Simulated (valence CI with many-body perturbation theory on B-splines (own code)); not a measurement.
Results of a calculation; reference values are marked as such.
# Ladder of approximations for Np¹²⁺

Method: valence CI with perturbative core correlation (CI+MBPT): three valence electrons over a frozen Dirac-Fock core [Xe] 4f14 5d10, a basis of 8 s, 8 p, 9 d, 9 f, 6 g, 3 h, 2 i functions for each j, with the one-electron correlation potential Σ1, the two-electron term Σ2, the three-electron term Σ3, Breit, model QED; selected CI, second order for the rest, scaled by the run's own slope (own B-spline code, finite nucleus).

No measured spectrum was set against this ion. As an estimate, levels hold to about 250 cm⁻¹ or 0.2 % of their energy and the worst to 1 %, as in measured heavy ions of charge 2 to 7; those with d or f electrons hold less well. Core correlation moves these levels by up to 15000 cm⁻¹, and in measured spectra 5 to 20 % of such shifts remained as error; rates that hang on mixing are uncertain with them.

Each rung adds one term. CI alone is the Dirac-Coulomb CI over the frozen core; QED comes last and gives the full result, which names the levels. Energies are above (6s^2 6p1/2) J=1/2 on the same rung, in eV. A blank means that the level has no clear partner on that rung.

Levels are named by their leading jj configuration (3d3/2^4 stands for four electrons in 3d with j = 3/2), which in mixed levels can hold well under half, so a name can repeat and another be missing. Letters in brackets count levels of one name in rising energy.

```tsv
Level	CI alone	+ Σ1	+ Σ2	+ Σ3	+ Breit	Full
(5f5/2 6s^2) J=5/2	15.948	16.115	14.824	14.812	14.465	14.412
(5f7/2 6s^2) J=7/2	17.148	17.424	16.164	16.149	15.760	15.713
(6s^2 6p3/2) J=3/2	15.749	16.100	16.207	16.210	16.042	16.049
(6s 6p1/2^2) J=1/2	22.510	22.678	23.085	23.073	23.174	22.995
(5f5/2 6s 6p1/2) J=5/2 [a]	35.087	35.401	34.968	34.918	34.678	34.452
(5f5/2 6s 6p1/2) J=7/2	36.458	36.833	36.276	36.250	35.988	35.764
(6s 6p1/2 6p3/2) J=3/2 [a]	34.827	35.309	36.152	36.170	36.073	35.887
(5f5/2 6s 6p1/2) J=5/2 [b]			36.798	36.786	36.567	36.350
(5f5/2 6s 6p1/2) J=3/2		37.452	36.845	36.861	36.654	36.444
(5f7/2 6s 6p1/2) J=7/2 [a]	37.279	37.657	37.041	36.994	36.720	36.497
(5f7/2 6s 6p1/2) J=9/2	38.359	38.801	38.175	38.159	37.863	37.643
(5f7/2 6s 6p1/2) J=5/2 [a]			38.272	38.304	38.130	37.935
(5f7/2 6s 6p1/2) J=7/2 [b]	39.620	40.054	39.364	39.233	38.944	38.721
(5f7/2 6s 6p1/2) J=5/2 [b]	39.517	39.935	39.452	39.379	39.162	38.956
(6s 6p1/2 6p3/2) J=3/2 [b]	40.348	40.896	40.895	40.894	40.813	40.645
(6s 6p1/2 6p3/2) J=1/2	41.603	42.123	41.382	41.370	41.310	41.141
(5f5/2^2 6s) J=7/2	51.766	52.238	50.286	50.289	49.711	49.440
(5f5/2^2 6s) J=9/2	52.124	52.637	50.755	50.757	50.169	49.899
(5f5/2 6s 6p3/2) J=7/2 [a]	50.577	51.233	50.853	50.860	50.418	50.191
(5f5/2^2 6s) J=3/2			50.874	50.896	50.447	50.220
(5f5/2 6s 6p3/2) J=5/2			51.001	51.001	50.533	50.295
(5f5/2 6s 6p3/2) J=9/2	51.050	51.751	51.352	51.344	50.868	50.637
(5f5/2 5f7/2 6s) J=11/2 [a]	52.908	53.486	51.600	51.602	50.975	50.710
(6s^2 6d3/2) J=3/2			51.447	51.453	51.044	50.895
(5f5/2^2 6s) J=5/2			51.768	51.764	51.231	50.980
(5f5/2 6s 6p3/2) J=3/2 [a]	51.769	52.498	52.013	51.959	51.571	51.394
(5f5/2 5f7/2 6s) J=7/2 [a]	53.570	54.147	52.264	52.255	51.672	51.415
(5f5/2 5f7/2 6s) J=9/2 [a]			52.291	52.303	51.741	51.492
(5f7/2^2 6s) J=13/2	53.638	54.285	52.422	52.424	51.769	51.507
(5f5/2 6s 6p3/2) J=1/2	52.100	52.765	52.268	52.182	51.774	51.555
(5f7/2 6s 6p3/2) J=11/2	52.087	52.857	52.566	52.480	52.026	51.813
```

How does the ionisation energy move along the ladder, and which term matters most?

CI alone 195.30, + Σ1 197.71, + Σ2 197.21, + Σ3 197.19, + Breit 196.91, + QED 196.90 eV. The largest step is Σ1, 2.41 eV. NIST lists 196 ± 3 eV (theoretical).

Timing: the run behind this took 3.2 min of wall time on one thread of Intel Xeon at 2.3 GHz. The host was shared, so the time is rough.
